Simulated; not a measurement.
Reaction (formal exchange of groups at the Si–Sn bond): `O[Si]1([SnH3])CO1` + `NCS` → `O[Si]1(S)CO1` + `N[CH2][SnH3]`

Isolated molecules relaxed with PBE0-D4/def2-TZVP; ΔE leaves out vibrations. CCSD(T)/CBS is the MP2 limit (def2-TZVPP, def2-QZVPP) plus CCSD(T) − MP2 in def2-TZVPP, frozen cores. Elements past krypton have def2 core potentials. For Sn outer-core shells are correlated without core-valence functions, which leaves a few kJ/mol of doubt a bond. One conformer a species, not always the lowest.

| species | CCSD(T)/CBS(def2) energy (Eh) |
| --- | --- |
| `O[Si]1([SnH3])CO1` | -695.13357 |
| `NCS` | -493.52417 |
| `O[Si]1(S)CO1` | -877.73110 |
| `N[CH2][SnH3]` | -310.95215 |

Q: Work out ΔE.

A: ΔE = (-877.73110) + (-310.95215) − (-695.13357) − (-493.52417) = -0.02551 Eh = -67.0 kJ/mol.

Largest T1 diagnostic among the species: 0.014.

From PBE to PBE0 (25 % exact exchange), in def2-TZVPP and without D4, ΔE moves by −5.5 kJ/mol.

Wall times of runs on species here: PBE0-D4/def2-TZVP vibrational analysis (3 runs), 53 s to 2.5 min each. They ran on 2 to 4 threads of Arm Neoverse V2 or virtual AMD Turin. Shared hosts; development build.
